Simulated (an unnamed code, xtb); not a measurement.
# C3H2Cl2O2: 4 structures ranked

4 gas-phase structures of C3H2Cl2O2, from a drawn sample of its isomers (lower ones may exist). Each was relaxed with GFN2-xTB:

A. `O=C(Cl)CC(=O)Cl`, a singlet
B. `O=C(O)/C(Cl)=C/Cl`, a singlet
C. `O=COC=C(Cl)Cl`, a singlet
D. `O=C(O)C=C(Cl)Cl`, a singlet

Q: Which do you expect lowest at r2SCAN-D4/def2-SVP, and how would the others follow?

A: Calculated order at r2SCAN-D4/def2-SVP: A (0.0), B (9.8), D (11.6), C (27.7) kcal/mol.

Energies above the lowest of each column, in kcal/mol; the last columns are at PBE0-D3(BJ)/def2-SVP geometries and were run for some of them only (a dash: not run or not comparable):

```
structure  GFN2-xTB  HF/STO-3G  r2SCAN-D4/def2-SVP  PBE0-D3(BJ)/def2-SVP  CCSD(T)/def2-SVP + ΔMP2/def2-TZVPP
        A       0.0        0.0                 0.0                   0.0                                 0.0
        B       4.2       24.6                 9.8                   8.0                                 6.7
        D       2.5       26.4                11.6                  10.0                                 8.5
        C      12.2       27.4                27.7                     –                                   –
```

Every level run on A puts it lowest or level with the lowest. Flexible structures stand in one conformer each, not always the lowest. Frequencies (GFN2-xTB) were run for A, B, D alone. The ΔMP2 step shifts differences by up to 3.8 kcal/mol, which makes them less sure. ΔMP2 is the change of the MP2 energy from the smaller to the larger basis.

Over these structures GFN2-xTB departs from r2SCAN-D4/def2-SVP by 4.7 kcal/mol on average once a common shift is removed. The r2SCAN-D4/def2-SVP energy: about 1.9 s on a shared host (unnamed code, xtb 6.7.1).

Hardware for the timed run behind this: 2 threads of Intel Xeon at 2.7 GHz. The machine was shared with other jobs. The unnamed code was a development build.
